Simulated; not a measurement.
Geometry optimisation, RKS B3LYP-D4/cc-pVDZ.

Input file:

```yaml
crystal:
  periodic: [false, false, false]
  atoms:
    - { symbol: O, position_ang: [-0.86959, -2.69968, 0.55888] }
    - { symbol: Si, position_ang: [-0.54494, -1.49649, -0.28793] }
    - { symbol: C, position_ang: [0.29443, 0.1134, 0.11311] }
    - { symbol: O, position_ang: [-0.50083, 1.23784, 0.19767] }
    - { symbol: O, position_ang: [1.42199, 0.40492, -0.56886] }
    - { symbol: H, position_ang: [-1.17938, 1.12004, 0.87001] }
    - { symbol: H, position_ang: [2.0001, -0.37195, -0.57809] }
basis:
  gaussian: { orbitals: cc-pVDZ }
hamiltonian:
  xc: b3lyp
  dispersion: d4
relax:
  f_tol: 0.015
  max_steps: 40
```

Command:

```bash
$ dft run input.yaml --threads 1 --pin off --max-ram 2048MiB --backend cpu --events-out ev --progress --plain --runs-dir out
```

Task: Where does it end, and by what steps?

Result: The forces met the threshold. After 26 steps the energy has fallen by 2.501 eV; O1 moved furthest, 1.55 Å. Parted: O4–H6. Joined: O1–H6.

| step | energy less start (eV) | largest force component (eV/Å) | accepted |
| --- | --- | --- | --- |
| 0 | 0.0000 | 2.803 | yes |
| 1 | -0.3296 | 2.125 | yes |
| 2 | -0.6017 | 2.108 | yes |
| 3 | -0.7317 | 1.782 | yes |
| 4 | -0.7072 | 1.552 | no |
| 5 | -0.8525 | 0.453 | yes |
| 6 | -0.8761 | 0.415 | yes |
| 7 | -0.8988 | 0.804 | yes |
| 8 | -0.9150 | 1.871 | yes |
| 9 | -1.0156 | 1.234 | yes |
| 10 | -1.1493 | 0.561 | yes |
| 11 | -1.2982 | 0.661 | yes |
| 12 | -1.5008 | 0.727 | yes |
| 13 | -1.6998 | 0.821 | yes |
| 14 | -1.8135 | 1.167 | yes |
| 15 | -1.9187 | 0.678 | yes |
| 16 | -2.0791 | 2.334 | yes |
| 17 | -2.2661 | 0.838 | yes |
| 18 | -2.3920 | 0.667 | yes |
| 19 | -2.3620 | 2.477 | no |
| 20 | -2.4770 | 0.342 | yes |
| 21 | -2.4984 | 0.195 | yes |
| 22 | -2.4994 | 0.144 | yes |
| 23 | -2.5002 | 0.185 | yes |
| 24 | -2.5006 | 0.022 | yes |
| 25 | -2.5006 | 0.019 | no |
| 26 | -2.5006 | 0.007 | yes |

```xyz
7
Properties=species:S:1:pos:R:3
O -1.580 -1.326 0.634
Si -0.230 -1.710 -0.270
C 0.470 0.202 -0.025
O -0.212 0.970 0.627
O 1.638 0.642 -0.548
H -1.518 -0.379 0.921
H 2.053 -0.090 -1.035
```

Whether the end is a true minimum wasn't checked by a vibrational analysis.

The run took 2 min on 1 thread of Intel(R) Xeon(R) Processor @ 2.70GHz (shared host), peak memory 0.17 GiB.
